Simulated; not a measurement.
`CB(Cl)CF` → `CBCl` + `[CH]F` at 500 K and 1 bar (formal loss of a carbene).

Isolated molecules relaxed with PBE0-D4/def2-TZVP; ΔE leaves out vibrations. CCSD(T)/CBS adds triple-zeta CCSD(T) − MP2 to the extrapolated MP2 energy (def2 sets, frozen cores). This one scheme is used for every species. Each species was taken in one conformer, which may not be the lowest.

| species | CCSD(T)/CBS energy (Eh) | H − E (kJ/mol) | S (J/(mol·K)) |
| --- | --- | --- | --- |
| `CB(Cl)CF` | -663.52447 | 230.5 | 407.8 |
| `CBCl` | -525.07110 | 160.2 | 325.9 |
| `[CH]F` | -138.29972 | 50.0 | 241.9 |

H − E and S are ideal-gas, rigid-rotor, harmonic terms from PBE0-D4/def2-TZVP, for one conformer and one mirror image of each species. 1 Eh = 2625.50 kJ/mol, R = 8.31446 J/(mol·K).

**Question.** By hand: ΔE, ΔH, ΔS and ΔG.

**Answer.** ΔE = (-525.07110) + (-138.29972) − (-663.52447) = 0.15365 Eh = 403.4 kJ/mol. Δ(H − E) = 160.2 + 50.0 − 230.5 = -20.3, so ΔH = 383.1 kJ/mol. ΔS = 325.9 + 241.9 − 407.8 = 160.0 J/(mol·K). ΔG = 383.1 − 500 × (160.0)/1000 = 303.1 kJ/mol.

**Question.** By hand: the equilibrium constant, and the temperature at which ΔG would vanish if ΔH and ΔS stayed fixed.

**Answer.** log₁₀ K = −ΔG/(RT ln 10) = -31.7. ΔG = 0 at ΔH/ΔS = 2394 K.

The number of gas molecules changes by +1, which sets the sign of ΔS. A doubt of 5 kJ/mol in ΔE shifts log₁₀ K by 0.5 here. Other conformers and mirror images would add mixing entropy, several J/(mol·K) or more a flexible species. Modes under 60 cm⁻¹, often nearly free rotors, make the harmonic entropy too high. These are equilibria of isolated gas molecules and say nothing of rates. Largest T1 diagnostic: 0.018 (customary marks: 0.02 for closed shells, 0.045 for open ones).

Wall times of runs on species here (3 to 10 atoms): PBE0-D4/def2-TZVP relaxation (3 runs), 6 to 60 s each; PBE0-D4/def2-TZVP vibrational analysis (3 runs), 5.5 s to 1.8 min each. They ran on 2 to 4 threads of Intel Xeon Platinum 8488C (where recorded). Some hosts were shared, so the times are rough. The program was a development build.
